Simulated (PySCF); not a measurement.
One of the candidates below gave these computed data.

All candidates are C4H6F2O2.

* UV, first state: lowest singlet excitation: 8.11 eV (153 nm, f = 0.001) [TDDFT CAM-B3LYP/def2-SVPD]
* Dipole: 2.22 D [CAM-B3LYP/def2-SVPD]
* Rotational structure: rotational constants A, B, C: 2.921, 2.241, 1.755 GHz [PBE0-D3(BJ)/def2-SVP]
* Polarisability: 54.5 au [CAM-B3LYP/def2-SVPD]
* UV, strongest line: among the 6 lowest singlet transitions: S3 at 9.05 eV (137 nm, f = 0.033) [TDDFT CAM-B3LYP/def2-SVPD]

Gas-phase values; electronic properties from PySCF, density fitting. Levels stand in brackets. One conformer (not necessarily the lowest) at the PBE0-D3(BJ)/def2-SVP geometry, without solvent, vibrations or thermal averaging.

Question: Which candidate is it?
A. `FC[C@@H]1OC[C@H](F)O1`
B. `F[C@@H]1C[C@H](F)OCO1`
C. `C[C@@]1(OC(F)F)CO1`

Answer: B. It is `F[C@@H]1C[C@H](F)OCO1`. Numbering: `[F:1][C@@H:2]1[CH2:3][C@H:4]([F:5])[O:6][CH2:7][O:8]1`. Its formula, C4H6F2O2, gives 1 degree of unsaturation: 1 ring and 0 π bonds in the structure found. The optimised geometry has point group Cs and is an asymmetric top.

The others, at the same levels:
- `C[C@@]1(OC(F)F)CO1` fails: its computed lowest singlet excitation is 8.34 eV (149 nm, f = 0.007) (against 8.11 eV), static isotropic polarisability is 56.5 au (against 54.5 au) and rotational constant A is 3.791 GHz (against 2.921 GHz).
- `FC[C@@H]1OC[C@H](F)O1` fails: its computed lowest singlet excitation is 7.67 eV (162 nm, f = 0.005) (against 8.11 eV), rotational constant A is 3.598 GHz (against 2.921 GHz) and smallest rotational constant is 1.378 GHz (against 1.755 GHz).

Each candidate is one conformer, not necessarily the lowest. Dipoles, sizes and rotational constants follow the conformer. The torsions of the flexible species, by atom-mapped SMILES:
- `[CH3:1][C@@:2]1([O:3][CH:4]([F:5])[F:6])[CH2:7][O:8]1`: C1–C2–O3–C4 -82°, C2–O3–C4–F5 -161°

The conformers of `F[C@@H]1C[C@H](F)OCO1` and `FC[C@@H]1OC[C@H](F)O1` aren't listed.

Wall-clock times with 14 atoms in the input: TDDFT CAM-B3LYP/def2-SVPD (3 runs), 43 to 66 s each; PBE0-D3(BJ)/def2-SVP geometry optimisation (3 runs), 47 s to 2.1 min each. They ran on one thread of Arm Neoverse V2 (where recorded). The times give a sense of scale, and aren't a controlled comparison. Some hosts were shared with other jobs, which can slow a run.
